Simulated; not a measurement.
Results of a calculation; reference values are marked as such.
All-electron atom: Fl in [Rn] 5f14 6d10 7s1.5 7p2 7d0.5 (fractional occupations, a model configuration).

Level of theory: Dirac Kohn-Sham, PW91, spin-unpolarised, spherical densities, finite nucleus; open shells fill j = l - 1/2 first; Fermi nuclear charge, rms radius 6.1 fm (estimated from 0.836 A^(1/3) + 0.57 fm) (a radial shooting solver on a logarithmic mesh with Libxc functionals).

Energy parts (Ry):
| part | energy |
|---|---|
| total | -99498.5163 |
| kinetic | 145045.6235 |
| electron-nucleus | -278299.3837 |
| Hartree | 35220.9584 |
| exchange-correlation | -1465.7145 |

Orbitals (lengths in bohr, moments of r in powers of bohr; <r^-3> diverges for s and p1/2):
orbital,occ.,eigenvalue (Ry),<1/r>,<r>,<r^-3>,small-component weight
1s1/2,2,-14768.32,194.8,0.009487,-,2.15e-01
2s1/2,2,-3027.282,52.58,0.03886,-,5.35e-02
2p1/2,2,-2957.514,53.63,0.02992,-,5.44e-02
2p3/2,4,-2074.379,29.38,0.04369,79460,4.04e-02
3s1/2,2,-814.5370,18.30,0.1034,-,1.88e-02
3p1/2,2,-778.6941,18.45,0.09523,-,1.90e-02
3p3/2,4,-564.5440,12.00,0.1198,21800,1.48e-02
3d3/2,4,-506.7306,11.90,0.1020,3955,1.47e-02
3d5/2,6,-471.0158,10.98,0.1085,2586,1.39e-02
4s1/2,2,-234.7848,7.752,0.2219,-,7.37e-03
4p1/2,2,-216.8507,7.709,0.2170,-,7.32e-03
4p3/2,4,-155.4908,5.523,0.2615,6446,5.71e-03
4d3/2,4,-127.2628,5.355,0.2527,1148,5.48e-03
4d5/2,6,-117.5564,5.027,0.2643,722.6,5.15e-03
4f5/2,6,-80.56242,4.816,0.2434,197.8,4.80e-03
4f7/2,8,-77.69020,4.694,0.2488,178.4,4.66e-03
5s1/2,2,-62.06934,3.581,0.4378,-,2.82e-03
5p1/2,2,-53.91810,3.490,0.4436,-,2.72e-03
5p3/2,4,-36.12900,2.643,0.5302,1862,2.06e-03
5d3/2,4,-24.17166,2.442,0.5583,301.7,1.82e-03
5d5/2,6,-21.68575,2.306,0.5836,185.7,1.69e-03
6s1/2,2,-11.88652,1.606,0.8861,-,8.64e-04
6p1/2,2,-8.86399,1.498,0.9398,-,7.69e-04
5f5/2,6,-7.50524,1.949,0.6666,38.59,1.26e-03
5f7/2,8,-6.96329,1.898,0.6824,34.19,1.21e-03
6p3/2,4,-4.99947,1.132,1.167,377.3,5.09e-04
6d3/2,4,-1.52028,0.8757,1.488,40.24,3.10e-04
7s1/2,1.5,-1.21081,0.5958,2.175,-,1.43e-04
6d5/2,6,-1.20339,0.8088,1.603,22.89,2.68e-04
7p1/2,2,-0.57617,0.4800,2.677,-,9.08e-05
7p3/2,0,-0.26310,0.3255,3.865,24.16,4.00e-05
7d3/2,0.5,-0.03257,0.08512,14.00,0.06687,1.38e-06
7d5/2,0,-0.03202,0.08290,14.25,0.04337,1.31e-06

The highest occupied level is 7d3/2 at -0.443 eV. The configuration is held as typed, so some empty levels lie below it. Summed over all electrons, <r^2> = 190.1 bohr^2, which gives a Langevin (diamagnetic) susceptibility term of -151 x 10^-6 cm^3/mol. The density falls to 0.001 e/bohr^3 at r = 4.32 bohr.

Cost: the run behind this needed 0.28 s of wall time on one thread (processor not recorded).
